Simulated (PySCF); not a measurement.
## Spinor energies of Lr (lawrencium, neutral)

Start: [Rn] 5f14 7s2 7p1; 7p1/2 filled at m_j = +1/2. Calculated with PySCF 2.14 in dyall-v2z with one added diffuse shell each of s, p, d, f type (27s24p18d13f, 280 functions): generalised Hartree-Fock with the X2C-1e Hamiltonian and a Gaussian nucleus; spin-orbit coupling (SO) screened by Boettger's factors.

```tsv
spinor shell	electrons	ε, screened SO (eV)	weight of nominal j (screened SO)	rms radius, screened SO (bohr)
1s1/2	2	-153893.9	1.000	0.0127
2s1/2	2	-30283.2	1.000	0.0517
2p1/2	2	-29304.6	1.000	0.0427
2p3/2	4	-22487.1	1.000	0.0538
3s1/2	2	-8009.1	1.000	0.133
3p1/2	2	-7559.4	1.000	0.125
3p3/2	4	-5927.4	1.000	0.147
3d3/2	4	-5243.9	1.000	0.127
3d5/2	6	-4935.4	1.000	0.132
4s1/2	2	-2221.3	1.000	0.283
4p1/2	2	-2009.6	1.000	0.280
4p3/2	4	-1555.4	1.000	0.321
4d3/2	4	-1226.3	1.000	0.316
4d5/2	6	-1145.1	1.000	0.327
4f5/2	6	-709.33	1.000	0.309
4f7/2	8	-686.73	1.000	0.314
5s1/2	2	-539.52	1.000	0.571
5p1/2	2	-448.66	1.000	0.589
5p3/2	4	-329.22	1.000	0.673
5d3/2	4	-195.30	1.000	0.737
5d5/2	6	-176.79	1.000	0.767
6s1/2	2	-85.502	1.000	1.26
6p1/2	2	-55.098	1.000	1.39
6p3/2	4	-34.397	1.000	1.69
5f5/2	6	-24.464	1.000	1.05
5f7/2	8	-21.401	1.000	1.09
7s1/2	2	-8.226	0.943	3.75
7p1/2	1	-5.028	0.993	4.79
```

```csv
quantity,screened SO
E (hartree),-37679.90345
M_J,1/2
⟨J²⟩,1.000
⟨L²⟩,3.407
⟨S²⟩,1.701
```

⟨J²⟩ departs a little from M_J(M_J + 1) because the unrestricted spinors polarise the closed shells.

Breit and QED terms are absent; they matter most for the inner s and p1/2 levels.

Densities and radii are taken from the X2C orbitals without a picture-change correction, which distorts them close to the nucleus.

Cost: the PySCF run behind this took 83 s (wall time) on 8 threads of Intel Xeon Platinum 8259CL. The host was shared with other jobs. Work shared with other runs, such as the integrals, isn't counted.
